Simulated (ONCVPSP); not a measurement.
Pseudopotential generation for Al (Z = 13): ONCV, PBE, scalar-relativistic.

The input file (ONCVPSP 4.0.1):

```
# ATOM AND REFERENCE CONFIGURATION
# atsym  z   nc   nv     iexc    psfile
  Al 13.00    3    2        4      upf
#
#   n    l    f
    1    0    2.00
    2    0    2.00
    2    1    6.00
    3    0    2.00
    3    1    1.00
#
# PSEUDOPOTENTIAL AND OPTIMIZATION
# lmax
    2
#
#   l,   rc,      ep,       ncon, nbas, qcut
    0    1.50    0.00    5   10    3.70
    1    2.05    0.00    4    7    4.50
    2    1.65    0.35    4    7    5.70
#
# LOCAL POTENTIAL
# lloc, lpopt,  rc(5),   dvloc0
    4    5    1.45    2.00
#
# VANDERBILT-KLEINMAN-BYLANDER PROJECTORs
# l, nproj, debl
    0    2    2.60
    1    1    1.90
    2    1    2.60
#
# MODEL CORE CHARGE
# icmod, fcfact, rcfact
    0    0.00    0.00
#
# LOG DERIVATIVE ANALYSIS
# epsh1, epsh2, depsh
   -2.00    5.00    0.02
#
# OUTPUT GRID
# rlmax, drl
    6.00    0.01
#
# TEST CONFIGURATIONS
# ncnf
    4
# nvcnf
#   n    l    f
    2
    3    0    2.00
    3    1    0.00
#
    2
    3    0    1.00
    3    1    0.00
#
    2
    3    0    2.00
    3    1    0.50
#
    2
    3    0    0.00
    3    1    3.00
#
```

Command:

```bash
oncvpsp.x < Al.dat > Al.out
```

Resulting log (shortened: citation, most of the input echo, consistency checks and plot data are left out):

```
ONCVPSP  (Optimized Norm-Conservinng Vanderbilt PSeudopotential)
scalar-relativistic version 4.0.1

#   n    l    f        energy (Ha)
    1    0    2.00    -5.5533531E+01
    2    0    2.00    -3.9749958E+00
    2    1    6.00    -2.5593353E+00
    3    0    2.00    -2.8491419E-01
    3    1    1.00    -9.9667823E-02

Reference configufation results
  iterations    25
  all-electron total energy (Ha)   -2.42684666D+02

Begin loop to  construct optimized pseudo wave functions
and semi-local pseudopoentials for all angular momenta

   Wellstate for l =  0  n =  5
     eigenvalue =   2.3151
     asymptotic potential =   2.8151
     half-point radius =  3.6656

Calculating optimized projector #   1

 for l=   0

    Fraction of norm inside rc  0.123868
    Optimizing pswf for qcut=   3.70 a_B^-1,  ecut=   6.83 Ha

optimize: ERROR ps0norm > uunorm, code will stop
```

The run stopped because the continuity conditions at rc already need more norm inside rc than the all-electron wave has, so norm conservation cannot be met.

The run took about 0.43 s on one core of a shared server CPU.
